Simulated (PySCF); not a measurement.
Isomers of C3H5N. Gas-phase values, no solvent. One relaxed conformer stands for each flexible species; it need not be the lowest. Strings in code marks are SMILES.

Level of theory: PBE-D3(BJ)/def2-TZVP // B3LYP-D3(BJ)/def2-TZVP run with PySCF 2.14.0. Excitations are Tamm–Dancoff values on a coarser integration grid. The basis has no diffuse functions, so Rydberg states are missing or too high.

```json
[
 {"species": "`NCC#C`", "S1 excitation (TDA) (eV)": "5.81", "HOMO–LUMO gap (eV)": "…", "S1 oscillator strength": "0.069"},
 {"species": "`C#CNC`", "S1 excitation (TDA) (eV)": "5.00", "HOMO–LUMO gap (eV)": "…", "S1 oscillator strength": "…"},
 {"species": "`C1=CNC1`", "S1 excitation (TDA) (eV)": "…", "HOMO–LUMO gap (eV)": "…", "S1 oscillator strength": "0.006"},
 {"species": "`C1CCN=1`", "S1 excitation (TDA) (eV)": "5.11", "HOMO–LUMO gap (eV)": "4.67", "S1 oscillator strength": "0.001"},
 {"species": "`C=C=CN`", "S1 excitation (TDA) (eV)": "4.09", "HOMO–LUMO gap (eV)": "…", "S1 oscillator strength": "0.000"},
 {"species": "`C=CN=C` (C–C–N–C torsion 180°)", "S1 excitation (TDA) (eV)": "4.02", "HOMO–LUMO gap (eV)": "3.84", "S1 oscillator strength": "0.001"},
 {"species": "`CC=C=N`", "S1 excitation (TDA) (eV)": "4.37", "HOMO–LUMO gap (eV)": "4.18", "S1 oscillator strength": "0.001"},
 {"species": "`NC1=CC1`", "S1 excitation (TDA) (eV)": "4.99", "HOMO–LUMO gap (eV)": "4.87", "S1 oscillator strength": "0.005"}
]
```

What belongs in the gaps?


- `NCC#C`, HOMO–LUMO gap (eV): 5.51
- `C#CNC`, HOMO–LUMO gap (eV): 4.95
- `C#CNC`, S1 oscillator strength: 0.002
- `C1=CNC1`, S1 excitation (TDA) (eV): 5.55
- `C1=CNC1`, HOMO–LUMO gap (eV): 4.68
- `C=C=CN`, HOMO–LUMO gap (eV): 3.97
